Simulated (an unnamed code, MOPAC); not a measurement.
Al13As13H30 nanodot, neutral singlet in the gas phase. The geometry has C3v symmetry (within 0.05 Å) and had no frequency check at the DFT level, so a distortion to lower symmetry isn't ruled out.

Cartesian coordinates (Å):
```xyz
56

Al    -0.6395    -0.5376    -0.7961
As     0.7043     0.5921     0.8859
As    -2.2649    -2.0228     0.3436
As    -1.8320     1.1696    -2.1402
Al    -0.7419     1.9546     2.3874
As     0.8614    -1.8666    -2.2537
Al     1.9389    -1.0658     2.2749
Al     2.3660     2.1056    -0.1879
Al    -3.8736    -0.8451     1.8503
Al    -3.4042     2.6121    -0.8417
As    -2.3375     0.3158     3.3842
As    -1.9011     3.5565     0.8644
Al    -1.2329    -3.8200     1.7401
Al    -0.3499     2.7613    -3.3684
As     0.1591    -2.4966     3.2800
As     0.9924     3.6989    -1.5298
Al     2.1532    -3.6504    -1.0752
Al     2.5718    -0.5333    -3.4923
As     3.3329    -2.3421     0.6447
As     3.7314     0.6103    -1.6459
As    -4.8345     0.9459     0.3755
Al    -1.3224    -1.3591     4.9982
Al    -0.4093     5.3277    -0.1769
As     0.3743    -4.9234     0.1573
As     1.2177     1.2535    -4.6233
Al     5.2303    -1.0297    -0.4160
H     -3.0929    -2.7176    -0.7359
H     -2.6654     0.4376    -3.1905
H      0.0841     2.7230     3.5171
H     -0.0040    -2.5639    -3.3017
H      2.8416    -0.3836     3.4013
H      3.2789     2.8755     0.8713
H     -5.0188    -1.7900     2.4353
H     -4.2879     3.5837    -1.7487
H     -3.2929     1.1553     4.2328
H     -2.8683     4.3282     1.7624
H     -2.2854    -4.8690     2.3216
H     -1.1352     3.7375    -4.3573
H      0.9094    -3.5790     4.0569
H      2.0064     4.5672    -2.2758
H      2.9777    -4.6038    -2.0544
H      3.4093    -1.3859    -4.5502
H      4.0157    -3.4304     1.4735
H      4.6859     1.5456    -2.3896
H     -5.8208     0.3167    -0.6051
H     -5.8552     1.7253     1.1989
H     -0.4021    -0.5829     6.0528
H     -2.4741    -2.3987     5.4102
H      0.5049     5.9755     0.9680
H     -1.2984     6.1836    -1.2028
H     -0.4043    -5.7869    -0.8320
H      1.0560    -6.0625     0.9090
H      0.4981     0.6608    -5.8317
H      2.1875     2.1424    -5.3951
H      6.0272    -0.2452     0.7314
H      5.9333    -1.9695    -1.5108
```
Charge 0, multiplicity 1.

All levels are single points at this geometry (PBE-D3(BJ)/def2-SVP); Pople sets use spherical d functions. Orbital energies aren't observables, and empty levels follow the basis.

PM3 in MOPAC gives HOMO (eV) = -9.79.

Estimate the HOMO (eV) from each of these levels: PBE-D3(BJ)/def2-SVP in the unnamed code; PBE0-D3(BJ)/def2-SVP in the unnamed code; AM1 in MOPAC; PM6 in MOPAC; PM7 in MOPAC.


```csv
level,HOMO (eV)
PBE-D3(BJ)/def2-SVP in the unnamed code,-6.13
PBE0-D3(BJ)/def2-SVP in the unnamed code,-7.13
AM1 in MOPAC,-9.80
PM6 in MOPAC,-8.61
PM7 in MOPAC,-9.72
```
